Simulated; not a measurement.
Values are calculated unless marked as measured or tabulated.
Bh4+, 103 electrons, occupied as [Rn] 5f14 6d2 7s1 (not the ground configuration). Code: a radial shooting solver on a logarithmic mesh with Libxc functionals. Model: scalar-relativistic Kohn-Sham, revPBE, spin-polarised, spherical densities, point nucleus; open shells are filled with parallel spins first (spin-orbit coupling, left out, can overturn this in heavy ions).

Unscreened Slater integrals over Kohn-Sham orbitals (hartree). They are taken over the spin-up orbitals.

integral      value
F0(7s,7s)   0.38727
F0(7s,6d)   0.42740
G2(7s,6d)   0.15339
F0(7s,5f)   0.48769
G3(7s,5f)  0.027779
F0(7s,6p)   0.45965
G1(7s,6p)  0.060534
F0(6d,6d)   0.50157
F2(6d,6d)   0.27314
F4(6d,6d)   0.18484
F0(6d,5f)   0.61717
F2(6d,5f)   0.19262
F4(6d,5f)  0.098162
G1(6d,5f)  0.075984
G3(6d,5f)  0.065401
G5(6d,5f)  0.051892
F0(6d,6p)   0.56808
F2(6d,6p)   0.28382
G1(6d,6p)   0.31887
G3(6d,6p)   0.20197
F0(5f,5f)    1.0934
F2(5f,5f)   0.55298
F4(5f,5f)   0.36617
F6(5f,5f)   0.27102
F0(5f,6p)   0.79954
F2(5f,6p)   0.33084
G2(5f,6p)   0.17630
G4(5f,6p)   0.13698
F0(6p,6p)   0.68756
F2(6p,6p)   0.37836

Derived for the open shells (J is the average intra-shell exchange parameter used in DFT+U). 6d: Racah B = F2/49 - 5 F4/441 = 0.003479 hartree, C = 35 F4/441 = 0.01467 hartree, C/B = 4.22, F4/F2 = 0.677, J = (F2 + F4)/14 = 0.03271 hartree.

Cost: the run behind this needed 0.59 s of wall time on one thread (processor not recorded).
